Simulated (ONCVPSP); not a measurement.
Building the ONCV potential for lithium (Li) (PBE, scalar-relativistic).

- Element: Li
- Generator: ONCVPSP 4.0.1
- Type: optimised norm-conserving Vanderbilt (ONCV)
- Functional: PBE
- Relativity: scalar-relativistic
- Frozen core: none
- Valence charge: 3
- Reference configuration: 1s2 2s1
- Partial waves: 1s+2s: rc 1.15 bohr, ncon 5, nbas 8, qcut 11.7 1/bohr, 2 projectors; p scattering state at 0.13 Ha: rc 1.25 bohr, ncon 4, nbas 8, qcut 6 1/bohr, 1 projector; d scattering state at 0.39 Ha: rc 1.30 bohr, ncon 3, nbas 8, qcut 8.6 1/bohr, 3 projectors, debl 4 Ha
- Local potential: polynomial inside 1.00 bohr (lpopt 5, dvloc0 3 Ha)
- Core correction: none

All-electron outer shells of the reference configuration (PBE, scalar-relativistic, ld1.x):

```json
{"shell": "1s", "level (eV)": "-51.85", "outermost node (bohr)": "–", "outermost maximum (bohr)": "0.36"}
{"shell": "2s", "level (eV)": "-2.87", "outermost node (bohr)": "0.83", "outermost maximum (bohr)": "3.12"}
```

What the tests gave:

- Cutoffs needed: 48 Ha and 57 Ha (the cutoffs (Ha) at which the residual kinetic energy of the hardest occupied pseudo-wave falls to 1 and 0.1 mHa per electron)
- Ghost test: no bound ghost flagged; no localised positive-energy state flagged
- Largest excitation error: +610 meV (all-electron minus pseudo) for 1s1 2s1, out of 4 test configurations

Generation and tests took about 3.1 s on one core of a shared server CPU.
